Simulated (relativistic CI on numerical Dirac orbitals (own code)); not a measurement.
# Electric-dipole lines of Bk XXX

Method of calculation: Dirac-Coulomb-Breit CI, separate exchange-only KLI orbitals for each configuration, model QED (radiative potential, 1s self-energy scaled to tabulated hydrogen-like ionisation energies), unscaled Slater integrals (own radial code, finite nucleus).

CI space (outside the closed core [Kr] 4d10): 4f14 5s2 5p6, 4f14 5s2 5p5 5d, 4f14 5s 5p6 5d, 4f14 5s2 5p5 5f, 4f14 5s2 5p5 5g, 4f14 5s 5p6 5f, 4f14 5s2 5p5 6s, 4f14 5s 5p6 5g, 4f14 5s2 5p5 6p, 4f13 5s2 5p6 5d, 4f14 5s 5p6 6s, 4f14 5s2 5p5 6d, 4f14 5s 5p6 6p, 4f14 5s2 5p5 6f, 4f14 5s2 5p5 7s, 4f14 5p6 5d 5f, 4f14 5p6 5d2, 4f14 5p5 5d3, 4f14 5p5 5d2 5f, 4f14 5p5 5d2 5g, 4f14 5p5 5d2 6s, 4f14 5p6 5f2, 4f14 5p5 5d 5f2, 4f14 5p5 5f3, 4f14 5p5 5f2 5g, 4f14 5p5 5f2 6s, 4f14 5p6 5g2, 4f14 5p5 5d 5g2, 4f14 5p5 5f 5g2, 4f14 5p5 5g3, 4f14 5p5 5g2 6s. Double excitations out of closed p, d and f shells are left out; levels of such configurations are missing from the list, as are those of other unlisted configurations, and high levels can miss mixing partners. These lack a partner that the ground configuration has and come out too high: 4f14 5s2 5p5 6p, 4f13 5s2 5p6 5d, 4f14 5s2 5p5 6d, 4f14 5s2 5p5 6f, 4f14 5s2 5p5 7s.

| λ vac (nm) | Lower | Upper | A (s⁻¹) | E lower (eV) | E upper (eV) |
| --- | --- | --- | --- | --- | --- |
| 4.0127 | 4f14 5s2 5p6 1S_0 [1] | 4f14 5s2 5p5 6s 1P°_1 [25] | 1.48e+12 | 0.000 | 308.983 |
| 5.4455 | 4f14 5s2 5p5 5d 3F°_3 [4] | 4f14 5s2 5p5 6p 3D_2 [29] | 8.00e+11 | 117.499 | 345.181 |
| 5.5293 | 4f14 5s2 5p6 1S_0 [1] | 4f14 5s2 5p5 5d 1P°_1 [11] | 2.93e+12 | 0.000 | 224.233 |
| 6.5229 | 4f14 5s2 5p5 5d 3P°_0 [2] | 4f14 5s 5p6 5d 3D_1 [22] | 6.85e+11 | 112.256 | 302.331 |
| 6.6410 | 4f14 5s2 5p5 5d 3P°_1 [3] | 4f14 5s 5p6 5d 3D_1 [22] | 1.09e+12 | 115.634 | 302.331 |
| 6.6560 | 4f14 5s2 5p5 5d 1D°_2 [7] | 4f14 5s 5p6 5d 1D_2 [27] | 6.90e+11 | 133.213 | 319.488 |
| 6.6941 | 4f14 5s2 5p5 5d 3F°_3 [4] | 4f14 5s 5p6 5d 3D_2 [23] | 9.05e+11 | 117.499 | 302.713 |
| 6.7275 | 4f14 5s2 5p5 5d 3D°_2 [5] | 4f14 5s 5p6 5d 3D_2 [23] | 5.07e+11 | 118.419 | 302.713 |
| 6.7558 | 4f14 5s2 5p5 5d 3F°_4 [6] | 4f14 5s 5p6 5d 3D_3 [26] | 8.72e+11 | 131.411 | 314.935 |
| 6.7665 | 4f14 5s2 5p5 5f 3G_5 [18] | 4f14 5s 5p6 5f 3F°_4 [73] | 5.33e+11 | 286.252 | 469.484 |
| 6.7690 | 4f14 5s2 5p5 5g 3H°_6 [42] | 4f14 5s 5p6 5g 3G_5 [112] | 9.06e+11 | 422.920 | 606.084 |
| 6.7905 | 4f14 5s2 5p5 5f 3G_4 [16] | 4f14 5s 5p6 5f 3F°_3 [66] | 8.71e+11 | 284.102 | 466.687 |
| 6.9635 | 4f14 5s2 5p5 5d 3D°_3 [8] | 4f14 5s 5p6 5d 3D_3 [26] | 5.16e+11 | 136.886 | 314.935 |
| 7.3811 | 4f14 5s2 5p5 5d 3F°_2 [10] | 4f14 5s2 5p5 5f 3G_3 [30] | 8.90e+11 | 210.933 | 378.908 |
| 7.4315 | 4f14 5s2 5p5 5d 3D°_2 [5] | 4f14 5s2 5p5 5f 3F_3 [17] | 5.18e+11 | 118.419 | 285.256 |
| 7.4419 | 4f14 5s2 5p5 5d 3F°_3 [4] | 4f14 5s2 5p5 5f 3G_4 [16] | 8.72e+11 | 117.499 | 284.102 |
| 7.5197 | 4f14 5s 5p6 5d 3D_1 [22] | 4f14 5s 5p6 5f 3F°_2 [68] | 1.03e+12 | 302.331 | 467.210 |
| 7.5496 | 4f14 5s2 5p5 5d 3P°_1 [3] | 4f14 5s2 5p5 5f 3D_2 [15] | 2.96e+11 | 115.634 | 279.861 |
| 7.5612 | 4f14 5s 5p6 5d 3D_2 [23] | 4f14 5s 5p6 5f 3F°_3 [66] | 9.35e+11 | 302.713 | 466.687 |
| 7.7901 | 4f14 5s2 5p5 5d 1P°_1 [11] | 4f14 5s2 5p5 5f 3F_2 [31] | 7.30e+11 | 224.233 | 383.388 |
| 7.9557 | 4f14 5s2 5p5 5d 3P°_2 [12] | 4f14 5s2 5p5 5f 3D_3 [33] | 8.58e+11 | 228.077 | 383.921 |
| 8.0072 | 4f14 5s2 5p5 5d 3F°_4 [6] | 4f14 5s2 5p5 5f 3G_5 [18] | 7.77e+11 | 131.411 | 286.252 |
| 8.0223 | 4f14 5s 5p6 5d 3D_3 [26] | 4f14 5s 5p6 5f 3F°_4 [73] | 5.42e+11 | 314.935 | 469.484 |
| 8.0337 | 4f14 5s2 5p5 5d 3F°_3 [13] | 4f14 5s2 5p5 5f 3G_4 [32] | 7.77e+11 | 229.589 | 383.920 |
| 8.0450 | 4f14 5s2 5p5 5d 1D°_2 [7] | 4f14 5s2 5p5 5f 1F_3 [19] | 4.70e+11 | 133.213 | 287.326 |
| 8.0572 | 4f14 5s2 5p5 5d 3D°_3 [8] | 4f14 5s2 5p5 5f 3F_4 [20] | 7.13e+11 | 136.886 | 290.767 |
| 8.1133 | 4f14 5s 5p6 5d 1D_2 [27] | 4f14 5s 5p6 5f 1F°_3 [75] | 8.96e+11 | 319.488 | 472.304 |
| 8.3116 | 4f14 5s2 5p6 1S_0 [1] | 4f14 5s2 5p5 5d 1P°_1 [9] | 1.00e+12 | 0.000 | 149.171 |
| 8.6084 | 4f14 5s2 5p5 5d 1P°_1 [9] | 4f14 5s2 5p5 5f 1D_2 [21] | 4.21e+11 | 149.171 | 293.197 |
| 8.7310 | 4f14 5s2 5p5 5f 3D_2 [15] | 4f14 5s2 5p5 5g 3F°_3 [41] | 4.04e+11 | 279.861 | 421.865 |
| 8.8182 | 4f14 5s2 5p5 5f 3G_3 [30] | 4f14 5s2 5p5 5g 3H°_4 [87] | 6.22e+11 | 378.908 | 519.508 |
| 8.8703 | 4f14 5s2 5p5 5f 3G_4 [16] | 4f14 5s2 5p5 5g 3H°_5 [43] | 6.12e+11 | 284.102 | 423.876 |
| 8.9038 | 4f14 5s2 5p5 5f 3F_3 [17] | 4f14 5s2 5p5 5g 3F°_4 [44] | 2.86e+11 | 285.256 | 424.505 |
| 8.9176 | 4f14 5s2 5p5 5f 1F_3 [19] | 4f14 5s2 5p5 5g 1G°_4 [45] | 3.54e+11 | 287.326 | 426.359 |
| 8.9381 | 4f14 5s2 5p5 5f 3F_2 [31] | 4f14 5s2 5p5 5g 3G°_3 [94] | 6.39e+11 | 383.388 | 522.102 |
| 9.0673 | 4f14 5s2 5p5 5f 3D_3 [33] | 4f14 5s2 5p5 5g 3F°_4 [91] | 6.74e+11 | 383.921 | 520.659 |
| 9.0720 | 4f14 5s2 5p5 5f 3G_5 [18] | 4f14 5s2 5p5 5g 3H°_6 [42] | 5.98e+11 | 286.252 | 422.920 |
| 9.0775 | 4f14 5s2 5p5 5f 3G_4 [32] | 4f14 5s2 5p5 5g 3H°_5 [90] | 6.01e+11 | 383.920 | 520.503 |
| 9.0988 | 4f14 5s2 5p5 5f 3F_4 [20] | 4f14 5s2 5p5 5g 3G°_5 [46] | 5.74e+11 | 290.767 | 427.032 |
| 9.2204 | 4f14 5s2 5p5 5f 1D_2 [21] | 4f14 5s2 5p5 5g 1F°_3 [47] | 4.61e+11 | 293.197 | 427.665 |
| 12.656 | 4f14 5s2 5p5 6p 3D_2 [29] | 4f14 5s2 5p5 6d 3F°_3 [51] | 3.19e+11 | 345.181 | 443.143 |
| 16.083 | 4f14 5s2 5p5 6d 3F°_3 [51] | 4f14 5s2 5p5 6f 3G_4 [88] | 2.48e+11 | 443.143 | 520.233 |
| 16.093 | 4f14 5s2 5p5 6s 3P°_2 [24] | 4f14 5s2 5p5 6p 3D_3 [35] | 1.47e+11 | 307.462 | 384.505 |
| 17.315 | 4f14 5s2 5p5 6d 3F°_4 [56] | 4f14 5s2 5p5 6f 3G_5 [93] | 2.21e+11 | 450.296 | 521.903 |
| 18.845 | 4f14 5s2 5p5 6p 3D_3 [35] | 4f14 5s2 5p5 6d 3F°_4 [56] | 1.38e+11 | 384.505 | 450.296 |

Terms are leading LS components. Brackets give the number of a level in order of energy, since labels repeat. The list gives strong lines, with weight on those to low levels, without lines whose two gauges differ by over a factor of 2.5, among the lowest 400 of 5926 levels, so that lines to higher ones, which can be the strongest, are missing. Levels whose partners in the same complex of configurations lie outside the list can be far off, and so can their lines. Rates are taken at the computed energies, electric ones in the length gauge.

At this charge energies of transitions that change n are usually good to better than 1 %, and those within a shell (Δn = 0) to a few per cent.

LS names give the leading component of a level, which can be under half, so a name can repeat, a term be missing and a line seem to break the LS rules.

Timing: the run behind this took 9.9 s of wall time on one thread of Intel Xeon Platinum 8488C (Sapphire Rapids). The host was shared with other jobs.
